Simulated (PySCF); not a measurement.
Telling isomers of C$_{8}$H$_{4}$F$_{2}$O$_{2}$ apart by NMR

- structure optimised with GFN2-xTB
- NMR shieldings at PBE0/pcSseg-1/GIAO
- program: PySCF
- one conformer, non-relativistic Hamiltonian, fast rotation and ring inversion assumed for equivalent nuclei, no solvent

References, each an isolated molecule treated in the same way: TMS for ¹H (σ = 31.72 ppm), ¹³C (σ = 186.93 ppm). Splittings of carbon signals by F and P are missing where no couplings were computed. Where no couplings were computed, multiplicities follow the n + 1 count of equivalent neighbours, and m marks all less simple cases (inequivalent or close neighbours, rings, F or P nearby). Shifts are as computed. Against solution values, carbons near 30 ppm lie about +3 ppm off and those near 130 ppm about +5 ppm. Of 1211 compounds with measured shifts, 218 miss one by over three times the rms of a fit or turn the order of signals round; such compounds aren't used in these exercises.

(1) Tabulate the signals of `O=C(F)c1cccc(C(=O)F)c1`, `O=C(F)c1ccccc1C(=O)F`, `O=C(F)c1ccc(C(=O)F)cc1` and their relative energies.

(2) What is the quickest way to tell O=C(F)c1cccc(C(=O)F)c1 from O=C(F)c1ccccc1C(=O)F?

(3) What is the quickest way to tell O=C(F)c1cccc(C(=O)F)c1 from O=C(F)c1ccc(C(=O)F)cc1?

(4) What is the quickest way to tell O=C(F)c1ccccc1C(=O)F from O=C(F)c1ccc(C(=O)F)cc1?

Results:

(1) 
```tsv
SMILES	carbon types	δC	δH	E rel. (kcal/mol)
O=C(F)c1cccc(C(=O)F)c1	4×C 4×CH	164.9, 146.9, 142.2, 135.3, 131.0	9.15 (m, 1H), 8.88 (m, 2H), 8.07 (t, 1H)	0.0
O=C(F)c1ccccc1C(=O)F	4×C 4×CH	166.9, 139.4, 139.2, 134.8	8.34 (m, 2H), 8.06 (m, 2H)	8.4
O=C(F)c1ccc(C(=O)F)cc1	4×C 4×CH	164.8, 139.5, 135.8	8.67 (m, 4H)	0.6
```

Energies are electronic energies at PBE0/pcSseg-1 on these geometries, without zero-point or thermal terms, each for the one conformer computed, which needn't be the lowest.

(2) Count the carbon signals: 5 against 4. The first has an aromatic CH at 146.9 ppm, the second a substituted aromatic carbon (C) at 134.8 ppm. Their most deshielded carbons lie at 164.9 and 166.9 ppm. In the proton spectra the most deshielded non-exchanging signals are 9.15 (m, 1H) and 8.34 (m, 2H).

(3) Count the carbon signals: 5 against 3. The first has an aromatic CH at 146.9 ppm, the second a substituted aromatic carbon (C) at 135.8 ppm. Their most deshielded carbons lie at 164.9 and 164.8 ppm. In the proton spectra the most deshielded non-exchanging signals are 9.15 (m, 1H) and 8.67 (m, 4H).

(4) Count the carbon signals: 4 against 3. The first has a carbonyl carbon (C) at 166.9 ppm, the second a carbonyl carbon (C) at 164.8 ppm.

Timing: 3 timed runs behind this (PBE0/pcSseg-1 NMR shielding; inputs of 16 atoms) took 38 s to 3.2 min of wall time each, on one thread of Arm Neoverse V2 (where recorded). Some hosts were shared with other jobs.
